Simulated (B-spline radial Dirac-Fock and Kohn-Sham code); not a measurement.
Level of theory: Dirac-Fock ΔSCF + Breit + QED; a radial B-spline solver. Free neutral atoms.

Question: Order these X-ray lines by photon energy, lowest first.
A. Rh Lγ2
B. Ac Mβ
C. I Lβ6
D. Ta Mγ
E. I Lβ2
F. Sb Lβ7

Answer: D (1966.4 eV), B (3055.0 eV), A (3364.7 eV), F (4125.7 eV), C (4362.0 eV), E (4509.6 eV).

Values without a named source are computed, but for edge energies of neutral atoms, which are taken from tables.
